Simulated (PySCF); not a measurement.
**Correlation energy of Fm(2+) (fermium, charge +2)**

[Rn] 5f11 7s1, one real determinant (an excited configuration). Calculation: PySCF 2.14, in cc-pVDZ-X2C; scalar relativity by spin-free X2C-1e. Frozen: [Xe] 4f14 5d10; 20 electrons correlated.

```json
{"level": "CCSD", "correlation energy (mhartree)": "-648.97"}
{"level": "(T)", "correlation energy (mhartree)": "-16.43"}
{"level": "CCSD(T)", "correlation energy (mhartree)": "-665.40"}
```

Diagnostics: T1 = 0.0069, D1 = 0.0257, largest double amplitude 0.102.

The real determinant used has ⟨L²⟩ near 34 against 42 for a pure I term, so it mixes terms. Spin-orbit coupling, absent here, splits the open shell strongly.

Cost of the coupled-cluster step: about 28 core-seconds, for 20 correlated electrons.

The reference is one real determinant that mixes LS terms of this configuration.
